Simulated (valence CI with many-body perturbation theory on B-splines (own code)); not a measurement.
**Ladder of approximations for Bk LXXXIV**

Calculated by relativistic CI+MBPT: four valence electrons over a frozen Dirac-Fock core [Ne], a basis of 11 s, 11 p, 9 d, 7 f, 5 g, 2 h, 1 i functions for each j, with the one-electron correlation potential Σ1, the two-electron term Σ2, the three-electron term Σ3, Breit, model QED; selected CI, second order for the rest (own B-spline code, finite nucleus).

No measured spectrum was set against this ion. As an estimate, large intervals hold to a few tenths of a per cent, small ones and those within an open d or f shell to about a per cent.

Each rung adds one term. CI alone is the Dirac-Coulomb CI over the frozen core; QED comes last and gives the full result, which names the levels. Energies are above (3s^2 3p1/2^2) J=0 on the same rung, in eV.

Levels are named by their leading jj configuration (3d3/2^4 stands for four electrons in 3d with j = 3/2), which in mixed levels can hold well under half, so a name can repeat and another be missing. Letters in brackets count levels of one name in rising energy.

| Level | CI alone |
| --- | --- |
| (3s^2 3p1/2 3p3/2) J=1 | 1369.6 |
| (3s^2 3p1/2 3p3/2) J=2 | 1382.8 |
| (3s 3p1/2^2 3p3/2) J=2 | 1640.3 |
| (3s 3p1/2^2 3p3/2) J=1 | 1672.2 |
| (3s^2 3p1/2 3d3/2) J=2 | 1686.1 |
| (3s^2 3p1/2 3d3/2) J=1 | 1758.0 |
| (3s 3p1/2^2 3d3/2) J=1 | 1961.1 |
| (3s 3p1/2^2 3d3/2) J=2 | 1973.3 |
| (3s^2 3p1/2 3d5/2) J=2 | 2001.6 |
| (3s^2 3p1/2 3d5/2) J=3 | 2007.0 |
| (3s 3p1/2^2 3d5/2) J=3 | 2273.2 |
| (3s 3p1/2^2 3d5/2) J=2 | 2293.1 |
| (3s^2 3p3/2^2) J=2 | 2763.1 |
| (3s^2 3p3/2^2) J=0 | 2790.3 |
| (3s 3p1/2 3p3/2^2) J=2 [a] | 2991.8 |
| (3s 3p1/2 3p3/2^2) J=3 | 3022.5 |

Task: What do these energies become with core correlation, Breit and QED?

Result: (3s^2 3p1/2 3p3/2) J=1 1355.0 (-14.52); (3s^2 3p1/2 3p3/2) J=2 1367.0 (-15.83); (3s 3p1/2^2 3p3/2) J=2 1624.0 (-16.31); (3s 3p1/2^2 3p3/2) J=1 1655.7 (-16.52); (3s^2 3p1/2 3d3/2) J=2 1665.4 (-20.69); (3s^2 3p1/2 3d3/2) J=1 1738.6 (-19.41); (3s 3p1/2^2 3d3/2) J=1 1941.3 (-19.82); (3s 3p1/2^2 3d3/2) J=2 1952.5 (-20.87); (3s^2 3p1/2 3d5/2) J=2 1977.1 (-24.53); (3s^2 3p1/2 3d5/2) J=3 1980.6 (-26.42); (3s 3p1/2^2 3d5/2) J=3 2246.6 (-26.58); (3s 3p1/2^2 3d5/2) J=2 2267.3 (-25.80); (3s^2 3p3/2^2) J=2 2733.8 (-29.23); (3s^2 3p3/2^2) J=0 2762.4 (-27.88); (3s 3p1/2 3p3/2^2) J=2 [a] 2961.8 (-29.99); (3s 3p1/2 3p3/2^2) J=3 2990.0 (-32.56).

Task: How does the ionisation energy move along the ladder, and which term matters most?

Result: CI alone 13123, + Σ1 13125, + Σ2 13125, + Σ3 13125, + Breit 13096, + QED 13093 eV. The largest step is Breit, -29 eV. NIST lists 13090 ± 190 eV (theoretical).

Time and hardware: the run behind this took 3.4 min of wall time on one thread of Arm Neoverse V1. The host was shared, so the time is rough.
